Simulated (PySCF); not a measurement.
H2ClSi, charge +1, singlet, at a GFN2-xTB geometry (a state made from the parent by changing its charge); CCSD/6-31G run with PySCF.

The PySCF input:
```python
from pyscf import gto, scf, cc

mol = gto.Mole()
mol.atom = '''
    Si   -0.942696    0.010125   -0.027079
    Cl    0.980993   -0.010537    0.028179
    H    -1.725989    1.238659   -0.066547
    H    -1.753149   -1.201289   -0.033390
'''
mol.basis = '6-31g'
mol.charge = 1
mol.spin = 0
mol.verbose = 4
mol.build()

mf = scf.RHF(mol)
mf.kernel()

mycc = cc.CCSD(mf, frozen=9)
mycc.kernel()
print('E(CCSD) = %.10f' % mycc.e_tot)
```

What the program printed (banner, timings and long lists left out):

```
PySCF version 2.14.0

[INPUT] verbose = 4
[INPUT] num. atoms = 4
[INPUT] num. electrons = 32
[INPUT] charge = 1
[INPUT] spin (= nelec alpha-beta = 2S) = 0
[INPUT] symmetry False subgroup None
[INPUT] Mole.unit = angstrom
[INPUT] Symbol           X                Y                Z      unit          X                Y                Z       unit  Magmom
[INPUT]  1 Si    -0.942696000000   0.010125000000  -0.027079000000 AA   -1.781437258723   0.019133477011  -0.051171893727 Bohr   0.0
[INPUT]  2 Cl     0.980993000000  -0.010537000000   0.028179000000 AA    1.853808100115  -0.019912044175   0.053250592464 Bohr   0.0
[INPUT]  3 H     -1.725989000000   1.238659000000  -0.066547000000 AA   -3.261646504012   2.340726271728  -0.125755604411 Bohr   0.0
[INPUT]  4 H     -1.753149000000  -1.201289000000  -0.033390000000 AA   -3.312971465555  -2.270107206453  -0.063097955299 Bohr   0.0

nuclear repulsion = 81.8538883047442
number of shells = 18
number of NR pGTOs = 100
number of NR cGTOs = 30
basis = 6-31g
ecp = {}

******** <class 'pyscf.scf.hf.RHF'> ********
method = RHF
initial guess = minao
damping factor = 0
level_shift factor = 0
DIIS = <class 'pyscf.scf.diis.CDIIS'>
diis_start_cycle = 1
diis_space = 8
diis_damp = 0
SCF conv_tol = 1e-09
SCF conv_tol_grad = None
SCF max_cycles = 50
direct_scf = True
direct_scf_tol = 1e-13
Set gradient conv threshold to 3.16228e-05
Initial guess from minao.
init E= -749.629004797143
  HOMO = -0.371448008149887  LUMO = -0.0523756465560814  gap/eV = 8.68240
cycle= 1 E= -749.123983095796  delta_E= 0.505  |g|= 0.34  |ddm|= 1.71
  HOMO = -0.708589756750327  LUMO = -0.306728462127535  gap/eV = 10.93520
cycle= 2 E= -749.18170083765  delta_E= -0.0577  |g|= 0.0887  |ddm|= 0.842
  HOMO = -0.71578503404408  LUMO = -0.251116375909312  gap/eV = 12.64428
cycle= 3 E= -749.184511742405  delta_E= -0.00281  |g|= 0.0264  |ddm|= 0.169
  HOMO = -0.704845068586417  LUMO = -0.245849581523801  gap/eV = 12.48990
cycle= 4 E= -749.184789641767  delta_E= -0.000278  |g|= 0.00516  |ddm|= 0.0463
  HOMO = -0.705973920638455  LUMO = -0.246001343441701  gap/eV = 12.51649
cycle= 5 E= -749.184816480337  delta_E= -2.68e-05  |g|= 0.00155  |ddm|= 0.0162
  HOMO = -0.706011676950658  LUMO = -0.24606049017854  gap/eV = 12.51591
cycle= 6 E= -749.184819666642  delta_E= -3.19e-06  |g|= 0.00042  |ddm|= 0.00593
  HOMO = -0.705968602881723  LUMO = -0.246023841575976  gap/eV = 12.51573
cycle= 7 E= -749.184819913901  delta_E= -2.47e-07  |g|= 5e-05  |ddm|= 0.00187
  HOMO = -0.705958091884984  LUMO = -0.246027526819737  gap/eV = 12.51535
cycle= 8 E= -749.184819916682  delta_E= -2.78e-09  |g|= 8.82e-06  |ddm|= 0.000185
  HOMO = -0.70595554319003  LUMO = -0.246027903998199  gap/eV = 12.51527
cycle= 9 E= -749.184819916751  delta_E= -6.93e-11  |g|= 1.07e-06  |ddm|= 3.38e-05
  HOMO = -0.705955525381449  LUMO = -0.246027992397989  gap/eV = 12.51527
Extra cycle  E= -749.184819916752  delta_E= -9.09e-13  |g|= 4.26e-07  |ddm|= 2.84e-06
converged SCF energy = -749.184819916752

******** <class 'pyscf.cc.ccsd.CCSD'> ********
CC2 = 0
CCSD nocc = 7, nmo = 21
frozen orbitals 9
max_cycle = 50
direct = 0
conv_tol = 1e-07
conv_tol_normt = 1e-05
diis_space = 6
diis_start_cycle = 0
diis_start_energy_diff = 1e+09
Init t2, MP2 energy = -749.273565773998  E_corr(MP2) -0.0887458572460919
Init E_corr(CCSD) = -0.0887458572462041
cycle = 1  E_corr(CCSD) = -0.100032100515742  dE = -0.0112862433  norm(t1,t2) = 0.0530197
cycle = 2  E_corr(CCSD) = -0.105210351422704  dE = -0.00517825091  norm(t1,t2) = 0.0182838
cycle = 3  E_corr(CCSD) = -0.106881752949523  dE = -0.00167140153  norm(t1,t2) = 0.0103429
cycle = 4  E_corr(CCSD) = -0.107907146390256  dE = -0.00102539344  norm(t1,t2) = 0.0042481
cycle = 5  E_corr(CCSD) = -0.107728032229626  dE = 0.000179114161  norm(t1,t2) = 0.00145482
cycle = 6  E_corr(CCSD) = -0.107735618701976  dE = -7.58647235e-06  norm(t1,t2) = 0.000214303
cycle = 7  E_corr(CCSD) = -0.107735677023889  dE = -5.83219129e-08  norm(t1,t2) = 6.01206e-05
cycle = 8  E_corr(CCSD) = -0.107736018588915  dE = -3.41565027e-07  norm(t1,t2) = 1.79535e-05
cycle = 9  E_corr(CCSD) = -0.107735966412213  dE = 5.2176702e-08  norm(t1,t2) = 6.68442e-06
CCSD converged
E(CCSD) = -749.2925558831644  E_corr = -0.1077359664122134
E(CCSD) = -749.2925558832
```
